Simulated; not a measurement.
Results of a calculation; reference values are marked as such.
How relativity changes the ionisation of the actinium ion Ac+ ([Rn] 7s2) to Ac2+ ([Rn] 7s1). Spin-unpolarised spherical Kohn-Sham, PBE, point nucleus unless stated (finite: rms radius 5.6697 fm), a radial shooting solver on a logarithmic mesh with Libxc functionals. A level marked "c x" has the speed of light scaled by that factor.

level                        E(Ac+) (hartree)  E(Ac2+) (hartree)  IE (eV)   HOMO  <r> HOMO (bohr)
non-rel.                          -23725.8633        -23725.4636   10.876     7s            4.316
scalar-rel.                       -25703.6893        -25703.2507   11.933     7s            3.933
scalar-rel., finite nucleus       -25691.2852        -25690.8470   11.926     7s            3.936
Dirac                             -25785.8948        -25785.4568   11.918  7s1/2            3.941
Dirac, finite nucleus             -25773.2750        -25772.8373   11.911  7s1/2            3.943
Dirac, c x 2                      -24154.0338        -24153.6267   11.079  7s1/2            4.236
Dirac, c x 3                      -23910.8115        -23910.4087   10.963  7s1/2            4.281

NIST Atomic Spectra Database: 11.75 eV (semi-empirical). The relativistic part of the total energy of Ac+ is -2047 hartree (Dirac, finite nucleus), 8.6 % of the non-relativistic value. Spin polarisation and multiplet splitting of open shells are left out at every level.

Beside tabulated values, note that relativity, absent from the non-relativistic runs, is large for the heavy elements, and spin-unpolarised runs miss the spin-polarisation part of the exchange energy of open shells, and scalar-relativistic runs lack spin-orbit coupling.

Timing: 14 timed runs behind this took 0.17 to 0.27 s of wall time each (median 0.24 s), on one thread (processor not recorded).
